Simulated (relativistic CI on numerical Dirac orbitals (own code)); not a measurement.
## What each ingredient does to the levels of Es88+

Base calculation: Dirac-Coulomb-Breit CI, KLI orbitals optimised for each configuration, QED by a radiative potential, unscaled Slater integrals.

Configurations in the expansion (outside the closed core [Ne]): 3s, 3p, 3d, 4s, 4p, 4d, 4f, 5s, 5p, 5d, 5f, 5g, 6s, 6p, 6d. Levels of other configurations are missing.

Variants: (1) P86 correlation estimate; (2) Breit term removed. Shifts of the energy above 3s ²S1/2, in eV, for the lowest level and the first level of each name with at least 55 % of one term (blank where a level changes its place among those of its configuration and J or its character, or is not in the variant):

| Level | Base | Δ(1) | Δ(2) |
| --- | --- | --- | --- |
| 3s ²S1/2 | 0.0 | 0.0 | 0.0 |
| 3p ²P°1/2 | 259.5 | 0.0 | -12.6 |
| 3p ²P°3/2 | 1829.8 | 0.0 | +2.6 |
| 3d ²D3/2 | 2097.3 | -0.1 | +5.6 |
| 3d ²D5/2 | 2418.2 | -0.1 | +12.3 |
| 4s ²S1/2 | 6774.7 | +0.2 | +11.5 |
| 4p ²P°1/2 | 6880.2 | +0.3 | +6.6 |
| 4p ²P°3/2 | 7522.2 | +0.3 | +12.1 |
| 4d ²D3/2 | 7623.4 | +0.3 | +13.7 |
| 4d ²D5/2 | 7762.0 | +0.3 | +16.3 |
| 4f ²F°5/2 | 7810.7 | +0.6 | +18.1 |
| 4f ²F°7/2 | 7872.1 | +0.6 | +18.4 |
| 5s ²S1/2 | 9755.9 | +0.6 | +15.1 |
| 5p ²P°1/2 | 9808.1 | +0.6 | +12.7 |
| 5p ²P°3/2 | 10129.6 | +0.6 | +15.3 |
| 5d ²D3/2 | 10179.0 | +0.6 | +16.2 |
| 5d ²D5/2 | 10250.4 | +0.6 | +17.5 |
| 5f ²F°5/2 | 10274.7 | +0.5 | +18.2 |
| 5f ²F°7/2 | 10306.3 | +0.5 | +18.4 |
| 5g ²G7/2 | 10309.6 | +0.5 | +18.5 |
| 5g ²G9/2 | 10328.1 | +0.5 | +18.5 |
| 6s ²S1/2 | 11320.9 | +0.8 | +16.6 |

At this charge energies of transitions that change n are usually good to better than 1 %, and those within a shell (Δn = 0) to a few per cent.

Ionisation energy from the two ground configurations alone: base 14657.2 eV; Breit term removed 14675.9 eV. The NIST ASD value (theoretical) is 14700 eV.

Run times: 3 timed runs behind this needed 0.18 to 0.41 s of wall time each, on one thread (processor not recorded).
